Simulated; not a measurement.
Results of a calculation; reference values are marked as such.
Task: The mean radii <r> (bohr) of the occupied orbitals of an atom or ion are listed with their occupations. Code: a radial shooting solver on a logarithmic mesh with Libxc functionals. Model: scalar-relativistic Kohn-Sham, RPBE, spin-polarised, spherical densities, point nucleus.

orbital  occ.      <r>
1s up       1  0.01256
1s down     1  0.01256
2s up       1  0.05217
2s down     1  0.05216
2p up       3  0.04923
2p down     3  0.04921
3s up       1   0.1270
3p up       1   0.1293

Name the element and its charge. Open shells, if any, are filled with parallel spins first.

Result: Z = 97, berkelium, charge +85: Bk85+ in [Ne] 3s1 3p1. The 1s radius gives Z: for a bare nucleus <r> = (2 gamma + 1)/(2Z) with gamma = sqrt(1 - (Z/c)^2), 0.01244 bohr for Z = 97, and screening makes it slightly larger (0.01256 here). The occupations add up to 12, and the charge is Z minus that.

Run time: the run behind this needed 0.11 s on one thread (processor not recorded).
